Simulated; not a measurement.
A set of 12 reactions (redistribution), with CCSD(T)/CBS values in kJ/mol:

| reaction | ΔE |
| --- | --- |
| `C[S][Zn][NH2]` + `[OH][In]([Br])[Br]` → `C[S][Zn][Br]` + `[NH2][In]([OH])[Br]` | -22.1 |
| `COB(N)OC` + `NB(Br)Br` → 2 `COB(N)Br` | -17.0 |
| `CC(=N)BO` + `BS` → `OBS` + `BC(C)=N` | 34.0 |
| `B[SiH](C)CF` + `COB(F)F` → `BB(F)OC` + `C[SiH](F)CF` | -0.7 |
| `O=CC[SiH2]O` + `F[Si@H]1[O][Sn@H]1[Cl]` → `O=CC[SiH](O)Cl` + `F[SiH]1[O][SnH2]1` | -5.6 |
| `O[Si@H](F)[Si@H](O)F` + `F[SiH2][SiH2]Cl` → `O[Si@H](Cl)[Si@@H](O)F` + `F[SiH2][SiH2]F` | 7.5 |
| `B[SiH2]N` + `OC(O)[O][GeH3]` → `BOC(O)O` + `N[SiH2][GeH3]` | -150.3 |
| `N[SiH](S)CCl` + `[SiH3][GaH][Cl]` → `S[SiH](Cl)CCl` + `[NH2][GaH][SiH3]` | 35.0 |
| `CC(C)[O][Zn][F]` + `[F][GaH][Br]` → `[F][Zn][Br]` + `CC(C)[O][GaH][F]` | -52.3 |
| `[CH3][Sb]([CH3])[SiH3]` + `[SiH3][SiH3]` → `[CH3][SbH][CH3]` + `[SiH3][SiH2][SiH3]` | 27.1 |
| `CO[SiH2][NH][GeH3]` + `[SiH3]C[SeH]` → `[SiH3][SiH2][NH][GeH3]` + `COC[SeH]` | 179.5 |
| `C[NH][Ga]([F])[F]` + `CC[SiH3]` → `C[CH2][Ga]([F])[F]` + `CN[SiH3]` | -14.4 |

Computed with an electronic-structure code on PBE0-D4/def2-TZVP structures; ΔE is electronic, products minus reactants. CCSD(T)/CBS is the MP2 limit (def2-TZVPP, def2-QZVPP) plus CCSD(T) − MP2 in def2-TZVPP, frozen cores. This one scheme is used for every species. DFT in def2-TZVPP. B3LYP here is the variant with VWN-RPA as its local correlation; programs differ in this. def2 core potentials past Kr. For Br, Ga, Ge, In, Sb, Se, Sn outer-core shells are correlated without core-valence functions, which leaves a few kJ/mol of doubt a bond. Scalar relativity is left out up to krypton. Each species was taken in one conformer, which may not be the lowest.

**Question.** Give the mean, mean absolute and largest difference (level minus CCSD(T)/CBS, kJ/mol) for: PBE-D4, r2SCAN-D4, ωB97M-V, B2PLYP, PBE, r2SCAN, B3LYP, HF/def2-TZVPP, MP2/def2-TZVPP, SCS-MP2/def2-TZVPP, CCSD/def2-TZVPP, CCSD(T)/def2-TZVPP, HF/def2-QZVPP, SCS-MP2/def2-QZVPP. (An estimate is asked.)

**Answer.** The calculation gave: 
```csv
level,mean,mean absolute,largest
PBE-D4,-2.0,7.9,-33.7
r2SCAN-D4,-0.2,5.0,-13.4
ωB97M-V,0.5,2.5,7.1
B2PLYP,1.0,2.6,7.6
PBE,-2.1,8.1,-33.9
r2SCAN,-0.2,5.1,-13.4
B3LYP,0.0,4.8,-11.3
HF/def2-TZVPP,2.7,6.8,23.1
MP2/def2-TZVPP,2.6,3.4,9.7
SCS-MP2/def2-TZVPP,2.9,3.4,8.2
CCSD/def2-TZVPP,1.7,3.6,-6.6
CCSD(T)/def2-TZVPP,1.5,3.6,5.8
HF/def2-QZVPP,2.7,6.7,22.5
SCS-MP2/def2-QZVPP,2.1,2.9,11.0
```

The largest T1 diagnostic in the set is 0.017, for `F[SiH]1[O][SnH2]1` (customary mark 0.02).

CCSD(T)/CBS is a level of theory with its own doubt, and the functionals carry their triple-zeta basis error, so these figures describe this set and don't rank the functionals.

Wall times of runs on species here (3 to 14 atoms): PBE-D4/def2-TZVPP single point (47 runs), 0.66 to 9 s each on 2 to 8 threads, plus one NVIDIA H100 GPU for 3 of the runs; B97M-V/def2-TZVPP single point (33 runs), 1.9 to 20 s each on 2 to 8 threads; MP2/def2-QZVPP single point (39 runs), 3.5 to 54 s each on 2 to 8 threads, plus one NVIDIA H100 GPU for 4 of the runs; PBE0-D4/def2-TZVP vibrational analysis (33 runs), 8 s to 6.4 min each on 2 to 8 threads, plus one NVIDIA H100 GPU for one of the runs. They ran on various AMD EPYC, Arm Neoverse and Intel Xeon processors (where recorded). Some hosts and some GPUs were shared, so the times are rough. The program was a development build.
